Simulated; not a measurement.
The numbers below are computed, except where a source is named.
Species: Am. Configuration: [Rn] 5f7 7s2.

Code: a radial shooting solver on a logarithmic mesh with Libxc functionals. Model: scalar-relativistic Kohn-Sham, exchange-only r2SCAN, spin-polarised, spherical densities, finite nucleus; open shells are filled with parallel spins first (spin-orbit coupling, left out, can overturn this in heavy ions); meta-GGA in the generalised Kohn-Sham scheme; Fermi nuclear charge, rms radius 5.9048 fm.

Energy parts (eV):
total: -826245.38
kinetic: 984068.18
electron-nucleus: -2103162.21
Hartree: 306312.37
exchange: -13463.71

Orbitals (lengths in bohr, moments of r in powers of bohr; <r^-3> diverges for s and p1/2; r(max) is where P^2 peaks):
orbital,occ.,eigenvalue (eV),<r^-3>,<r>,r(max),<r^4>
1s up,1,-125538.2,-,0.01301,0.007661,1.651e-07
1s down,1,-125538.2,-,0.01301,0.007661,1.651e-07
2s up,1,-23802.09,-,0.05458,0.04594,0.00002223
2s down,1,-23802.11,-,0.05458,0.04594,0.00002223
2p up,3,-19554.91,54530,0.05131,0.03961,0.00002091
2p down,3,-19554.92,54530,0.05131,0.03961,0.00002091
3s up,1,-6086.375,-,0.1408,0.1302,0.0007810
3s down,1,-6085.317,-,0.1408,0.1302,0.0007808
3p up,3,-4912.253,13420,0.1458,0.1338,0.0009554
3p down,3,-4911.144,13430,0.1458,0.1338,0.0009551
3d up,5,-3938.113,1443,0.1329,0.1097,0.0007426
3d down,5,-3937.276,1444,0.1329,0.1097,0.0007423
4s up,1,-1587.191,-,0.3039,0.2896,0.01548
4s down,1,-1586.675,-,0.3040,0.2896,0.01550
4p up,3,-1202.577,3594,0.3284,0.3107,0.02180
4p down,3,-1202.235,3590,0.3284,0.3108,0.02180
4d up,5,-830.0621,354.9,0.3403,0.3136,0.02723
4d down,5,-829.6379,354.6,0.3403,0.3137,0.02719
4f up,7,-442.4424,80.20,0.3340,0.2714,0.02995
4f down,7,-441.5427,80.17,0.3339,0.2715,0.02979
5s up,1,-357.4126,-,0.6302,0.5993,0.2753
5s down,1,-354.1412,-,0.6273,0.5973,0.2701
5p up,3,-237.8905,859.6,0.7099,0.6665,0.4554
5p down,3,-233.2773,876.2,0.7058,0.6637,0.4458
5d up,5,-114.4625,70.51,0.8274,0.7484,0.9144
5d down,5,-108.6532,72.14,0.8228,0.7444,0.9033
5f up,7,-3.2209,7.353,1.324,0.9565,12.75
6s up,1,-52.9593,-,1.388,1.270,6.700
6s down,1,-47.6355,-,1.418,1.280,7.407
6p up,3,-24.2256,136.3,1.727,1.523,17.29
6p down,3,-20.4490,122.3,1.789,1.549,20.65
6d up,0,-0.6672,3.582,3.364,2.357,398.1
7s up,1,-3.5453,-,4.149,3.477,611.3
7s down,1,-2.9468,-,4.590,3.815,928.2
7p up,0,-0.1805,8.956,5.486,4.677,1980
7p down,0,-0.2669,6.146,6.269,5.391,3261

The highest occupied level is 7s down at -2.947 eV. The spin density at the nucleus is 22.8 e/bohr^3 (1s 0.3, 2s -1.3, 3s -31.0, 4s 39.1, 5s -139.0, 6s 115.4, 7s 39.5). For comparison, the ionisation energy in NIST's Atomic Spectra Database is 5.974 eV (measured). In exact Kohn-Sham theory the highest level is minus the ionisation energy, but local and semilocal functionals leave it too shallow, through self-interaction and a potential that decays too fast; potentials with the right tail come closer.

Run time: the run behind this took 0.27 s (wall time) on one thread (processor not recorded).
